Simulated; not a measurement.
Reactions of BFO, SMILES `O=BF`.

Isolated molecules relaxed with PBE0-D4/def2-TZVP; ΔE leaves out vibrations. CBS: MP2 limit from def2 TZ/QZ plus the TZ coupled-cluster correction, frozen cores. Small cases extrapolate CCSD(T) itself. Open shells (•) are unrestricted, without spin–orbit coupling. Spin–orbit coupling would lower the free atoms: a little for B, F, O. One conformer a species, not always the lowest.

Question: Order these by ΔE at CCSD(T)/CBS, lowest first. (Estimate.)
A. `O=BF` → B• + F• + O•
B. `O=BF` + H₂O → `O=BO` + H–F
C. `O=BF` + `O=BO` → `O=BOB=O` + H–F
D. 2 `O=BF` → `O=BB=O` + F₂
E. `O=BF` → `[B]=O`• + F•
F. `O=BF` + `CNBCl` → `O=BCl` + `CNBF`

Answer: F (-11.1 kJ/mol), B (+4.2 kJ/mol), C (+25.9 kJ/mol), E (+680.8 kJ/mol), D (+718.3 kJ/mol), A (+1490.9 kJ/mol).

Largest T1 diagnostic: 0.029, for `[B]=O`•, so its coupled-cluster energy is less sure.

Extrapolated directly: `O=BF` + H₂O → `O=BO` + H–F; `O=BF` → B• + F• + O•; 2 `O=BF` → `O=BB=O` + F₂; `O=BF` → `[B]=O`• + F•.

Wall-clock times of runs on species here: PBE0-D4/def2-TZVP vibrational analysis (11 runs), 0.8 s to 2 min each. They ran on 2 to 4 threads of various AMD EPYC and Arm Neoverse processors (where recorded). Some shared hosts; development build.
